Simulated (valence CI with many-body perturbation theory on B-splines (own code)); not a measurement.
## Fl82+: calculated level list

Calculated by configuration interaction combined with many-body perturbation theory (CI+MBPT): four valence electrons over a frozen Dirac-Fock core [Ar] 3d10, a basis of 11 s, 11 p, 10 d, 8 f, 5 g, 2 h functions for each j, with the one-electron correlation potential Σ1, the two-electron term Σ2, the three-electron term Σ3, Breit, model QED; selected CI, second order for the rest, scaled by the run's own slope (own B-spline code, finite nucleus).

No measured spectrum was set against this ion. As an estimate, large intervals hold to a few tenths of a per cent, small ones and those within an open d or f shell to about a per cent. Among the levels kept, up to 600 cm⁻¹ of a level comes from second order outside the variational space, and about a tenth of that is noise between levels of different J, which matters for small intervals. The list stops below the first excitations out of the core. The start configuration was taken from a lighter ion of the sequence.

Levels 136 to 159 of 159, with energies above the lowest level, (4s^2 4p1/2^2) J=0. "Leading %" is the weight of the configuration and term that name the level; weights of strongly mixed levels are sums over their largest components and can fall short, so below about 35 % the name and the second component can differ from the true leading terms, or belong to a minority configuration. In the jj column 3d3/2^4 stands for four electrons in 3d with j = 3/2. Lifetimes count E1, E2, E3, M1 and M2 decay at the calculated energies, and are blank where another channel may lead or the interval is too uncertain; long ones can be off by a factor of two.

| No. | Configuration | Term | J | E (Ry) | Leading % | Lifetime | Second component | Leading jj |
| --- | --- | --- | --- | --- | --- | --- | --- | --- |
| 136 | 4s 4p2 4f | 5F° | 5 | 234.87 | 48 | 811 fs | 31 % 4s 4p2 4f 5G° | 4s 4p1/2 4p3/2 4f7/2 (99 %) |
| 137 | 4s 4p2 4f | 3D° | 3 | 235.09 | 18 | 41.1 fs | 10 % 4s 4p2 4f 5D° | 4s 4p1/2 4p3/2 4f7/2 (48 %) |
| 138 | 4s 4p2 4f | 3G° | 4 | 235.34 | 35 | 231 fs | 29 % 4s 4p2 4f 5D° | 4s 4p1/2 4p3/2 4f7/2 (85 %) |
| 139 | 4s 4p2 4f | 5D° | 3 | 235.53 | 14 | 42.3 fs | 12 % 4s 4p2 4f 3G° | 4s 4p1/2 4p3/2 4f7/2 (52 %) |
| 140 | 4s 4p2 4f | 3H° | 6 | 236.15 | 65 | 1.21 ps | 35 % 4s 4p2 4f 5G° | 4s 4p1/2 4p3/2 4f7/2 (99 %) |
| 141 | 4s 4p2 4f | 3F° | 2 | 236.31 | 35 | 392 fs | 25 % 4s 4p2 4f 3D° | 4s 4p1/2 4p3/2 4f7/2 (94 %) |
| 142 | 4s 4p2 4f | 3F° | 4 | 236.48 | 58 | 440 fs | 14 % 4s 4p2 4f 1G° | 4s 4p1/2 4p3/2 4f7/2 (96 %) |
| 143 | 4s 4p2 4f | 3G° | 5 | 236.50 | 63 | 847 fs | 15 % 4s 4p2 4f 1H° | 4s 4p1/2 4p3/2 4f7/2 (93 %) |
| 144 | 4s 4p2 4f | 1F° | 3 | 236.84 | 34 | 317 fs | 21 % 4s 4p2 4f 3D° | 4s 4p1/2 4p3/2 4f7/2 (96 %) |
| 145 | 4s 4p2 4f | 1D° | 2 | 237.40 | 41 | 223 fs | 21 % 4s 4p2 4f 3F° | 4s 4p1/2 4p3/2 4f7/2 (95 %) |
| 146 | 4s 4p2 4f | 1P° | 1 | 237.82 | 42 | 715 fs | 37 % 4s 4p2 4f 3D° | 4s 4p1/2 4p3/2 4f7/2 (95 %) |
| 147 | 4s 4p2 4f | 1G° | 4 | 237.96 | 34 | 40.7 fs | 21 % 4s 4p2 4f 3F° | 4s 4p1/2 4p3/2 4f7/2 (92 %) |
| 148 | 4s 4p2 4f | 3G° | 5 | 237.97 | 40 | 37.8 fs | 28 % 4s 4p2 4f 1H° | 4s 4p1/2 4p3/2 4f7/2 (96 %) |
| 149 | 4s 4p2 4f | 3D° | 3 | 238.02 | 48 | 33.7 fs | 13 % 4s 4p2 4f 3G° | 4s 4p1/2 4p3/2 4f7/2 (91 %) |
| 150 | 4s 4p2 4f | 3G° | 4 | 238.13 | 32 | 24.2 fs | 21 % 4s 4p2 4f 3F° | 4s 4p1/2 4p3/2 4f7/2 (98 %) |
| 151 | 4s 4p2 4f | 3P° | 2 | 238.30 | 39 | 39.2 fs | 27 % 4s 4p2 4f 3D° | 4s 4p1/2 4p3/2 4f7/2 (95 %) |
| 152 | 4s 4p2 4f | 3F° | 3 | 238.66 | 38 | 26.3 fs | 22 % 4s 4p2 4f 1F° | 4s 4p1/2 4p3/2 4f7/2 (97 %) |
| 153 | 4s2 4d 4f | 3H° | 4 | 239.43 | 79 | 19.1 fs | 14 % 4s2 4d 4f 1G° | 4s^2 4d3/2 4f5/2 (94 %) |
| 154 | 4s2 4p 5p | 3D | 1 | 239.53 | 74 | 19.1 fs | 22 % 4s2 4p 5p 1P | 4s^2 4p1/2 5p1/2 (100 %) |
| 155 | 4s2 4d 4f | 3F° | 2 | 240.02 | 54 | 17.3 fs | 31 % 4s2 4d 4f 1D° | 4s^2 4d3/2 4f5/2 (93 %) |
| 156 | 4s2 4p 5p | 3P | 0 | 240.66 | 67 | 19.0 fs | 33 % 4s2 4p 5p 1S | 4s^2 4p1/2 5p1/2 (100 %) |
| 157 | 4s2 4d 4f | 3G° | 3 | 240.86 | 68 | 18.4 fs | 21 % 4s2 4d 4f 1F° | 4s^2 4d3/2 4f5/2 (94 %) |
| 158 | 4s2 4d 4f | 3D° | 1 | 241.71 | 42 | 17.8 fs | 34 % 4s2 4d 4f 1P° | 4s^2 4d3/2 4f5/2 (95 %) |
| 159 | 4s 4p 4d2 | 5D° | 4 | 244.32 | 30 | 96.9 fs | 19 % 4s 4p 4d2 3F° | 4s 4p1/2 4d5/2^2 (86 %) |

Where two levels of one J and parity lie close, their mixing, g and order are uncertain.

The run behind this took 1.7 min of wall time on one thread of Intel Xeon 6975P-C (Granite Rapids). The host was shared with other jobs, which can slow a run.
